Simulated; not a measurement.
The numbers below are computed, except where a source is named.
Fr XLI, configuration [Kr] 4d10 4f1 (the NIST ground configuration). Level of theory: Dirac Kohn-Sham, PBE, spin-unpolarised, spherical densities, point nucleus; open shells are shared between the two j in proportion to 2j + 1 (a radial shooting solver on a logarithmic mesh with Libxc functionals). Some entries of the table are withheld. Estimate them.

orbital      occ.  eigenvalue (hartree)  r(max) (bohr)
1s1/2           2             -3781.371       0.008939
2s1/2           2             -741.7426        0.05273
2p1/2           2             -716.0303        0.03816
2p3/2           4             -609.1157        0.04647
3s1/2           2             -229.1338         0.1483
3p1/2           2             -217.6440         0.1377
3p3/2           4             -193.0650         0.1541
3d3/2           4             -174.7387         0.1192
3d5/2           6             -169.6187         0.1236
4s1/2           2             -96.24844         0.3216
4p1/2           2                   (1)         0.3170
4p3/2           4                   (2)         0.3451
4d3/2           4             -75.77625         0.3296
4d5/2           6             -74.28868         0.3373
4f5/2    0.428571             -64.50407            (3)
4f7/2    0.571429             -64.07128            (4)

Answer. 
(1) 4p1/2 eigenvalue (hartree): -91.16507
(2) 4p3/2 eigenvalue (hartree): -83.81689
(3) 4f5/2 r(max) (bohr): 0.2776
(4) 4f7/2 r(max) (bohr): 0.2806

Cost: the calculation behind this took 0.12 s on one thread (processor not recorded).
